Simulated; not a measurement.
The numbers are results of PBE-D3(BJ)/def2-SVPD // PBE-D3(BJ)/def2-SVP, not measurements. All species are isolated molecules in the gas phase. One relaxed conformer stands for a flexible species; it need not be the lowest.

Reference species: Zn2Cp2 (neutral, multiplicity 1).

- HOMO: -5.66 eV
- HOMO–LUMO gap: 4.90 eV
- vertical electron affinity (Delta-SCF): -0.95 eV (negative: the anion is unbound at this level and held only by the finite basis, so this value and its change below depend on the basis set)

After one change: the HOMO goes up by 1.33 eV; the HOMO–LUMO gap falls by 1.74 eV; the vertical electron affinity (Delta-SCF) goes up by 1.12 eV.

Task: Which change was made? The new species is one of these.
(A) Mg2Cp2
(B) diberyllocene Be2Cp2
(C) Cd2Cp2
(D) dilithium silole Li2[C4H4Si]

Result: D, dilithium silole Li2[C4H4Si]
